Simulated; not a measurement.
The numbers below are computed, except where a source is named.
Trend from Tl to U: ionisation energy by Delta-SCF between NIST ground configurations, and size. Code: a radial shooting solver on a logarithmic mesh with Libxc functionals. Model: Dirac Kohn-Sham, PBE, spin-unpolarised, spherical densities, point nucleus; open shells are shared between the two j in proportion to 2j + 1.

| species | configuration | IE (eV) | NIST (eV) | kind | outermost | <r> outermost (bohr) | r at 0.001 e/bohr^3 (bohr) |
|---|---|---|---|---|---|---|---|
| Tl | [Hg] 6p1 | 5.273 | 6.108 | exp. | 6p3/2 | 4.05 | 4.58 |
| Pb | [Hg] 6p2 | 6.698 | 7.417 | exp. | 6p3/2 | 3.54 | 4.75 |
| Bi | [Hg] 6p3 | 8.060 | 7.286 | exp. | 6p3/2 | 3.20 | 4.78 |
| Po | [Hg] 6p4 | 9.387 | 8.418 | exp. | 6p3/2 | 2.95 | 4.74 |
| At | [Hg] 6p5 | 10.698 | 9.318 | exp. | 6p3/2 | 2.76 | 4.67 |
| Rn | [Rn] | 12.007 | 10.749 | exp. | 6p3/2 | 2.60 | 4.58 |
| Fr | [Rn] 7s1 | 4.033 | 4.073 | exp. | 7s1/2 | 5.52 | 4.91 |
| Ra | [Rn] 7s2 | 5.442 | 5.278 | exp. | 7s1/2 | 4.74 | 5.52 |
| Ac | [Rn] 6d1 7s2 | 5.109 | 5.380 | exp. | 7s1/2 | 4.34 | 5.55 |
| Th | [Rn] 6d2 7s2 | 6.188 | 6.307 | exp. | 7s1/2 | 4.07 | 5.47 |
| Pa | [Rn] 5f2 6d1 7s2 | 5.383 | 5.9 | semi-emp. | 7s1/2 | 4.14 | 5.43 |
| U | [Rn] 5f3 6d1 7s2 | 5.402 | 6.194 | exp. | 7s1/2 | 4.07 | 5.37 |

Reference values: NIST Atomic Spectra Database (exp. = measured, semi-emp. = semi-empirical, theory = theoretical value adopted there). Spin polarisation and multiplet splitting are left out, so open shells lie too high by an amount that depends on their filling. Sharing an open shell by 2j + 1 raises it above the true ground level by a part of the spin-orbit splitting, which enters the differences from NIST.

Beside tabulated values, note that spin-unpolarised runs miss the spin-polarisation part of the exchange energy of open shells.

Run times: 24 timed runs behind this needed 0.17 to 0.22 s of wall time each (median 0.19 s), on one thread (processor not recorded).
